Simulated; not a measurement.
System: ethynyl(prop-2-ynyl)silane, C₅H₆Si, charge 0, multiplicity 1. SMILES: C([SiH2]C#C)C#C

Atoms: C1, C2, C3, Si4, C5, C6, H7, H8, H9, H10, H11, H12. Bonds: C1-C2, C1-H7, C2-C3, C3-Si4, C3-H8, C3-H9, Si4-C5, Si4-H10, Si4-H11, C5-C6, C6-H12.

Optimised bond lengths (Å) and angles (degrees) at several levels: HF/def2-TZVP with the program; B3LYP-D3(BJ)/def2-TZVP with the program; PBE0/def2-TZVP with the program.

```tsv
coordinate	HF/def2-TZVP	B3LYP-D3(BJ)/def2-TZVP	PBE0/def2-TZVP
C1-C2	1.183	1.201	1.201
C1-H7	1.055	1.062	1.064
C2-C3	1.461	1.449	1.445
C3-Si4	1.891	1.894	1.890
C3-H8	1.085	1.094	1.095
Si4-C5	1.842	1.828	1.827
Si4-H10	1.471	1.477	1.482
C5-C6	1.188	1.206	1.206
C2-C1-H7	179.4	179.0	179.1
C1-C2-C3	178.1	176.9	177.3
C2-C3-Si4	111.8	110.7	110.5
C2-C3-H8	110.0	110.9	110.9
Si4-C3-H8	108.9	108.6	108.6
```
